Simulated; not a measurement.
The gradient vanishes at this geometry of SiCF4, here in pieces F2Si + CF2 (point group Cs).

```xyz
6

Si     0.3535     0.0000    -1.1231
C     -0.4771     0.0000     1.3585
F      1.1953     0.0000    -2.5151
F     -1.1573     0.0000    -1.6903
F      0.0428     1.0511     1.9850
F      0.0428    -1.0511     1.9850
```
Charge 0, spin multiplicity 1.

Problem. Is this stationary point a minimum or a saddle point for PBE-D3(BJ)/def2-TZVP, restricted as run? Give the evidence from the Hessian.

Solution. First-order saddle, 96i cm⁻¹. Modes (cm⁻¹): 96i, 34, 47, 94, 126, 318, 338, 622, 796, 839, 1024, 1114. The lowest imaginary mode moves mainly F3, Si1. Stepping along it and relaxing lowers the energy by 23.6 kcal/mol: the atoms rearrange to a network that is three-dimensional, 5 bonds (1 C with 3 neighbours, 4 F with 1 neighbour, 1 Si with 3 neighbours), SMILES FC(F)=[Si](F)F, and the point group is then Cs (minimum). The finite-difference Hessian keeps the D3 coordination weights fixed. Another start of this set ends 8.59 kcal/mol lower than the final point (F[C][Si](F)(F)F; Cs).
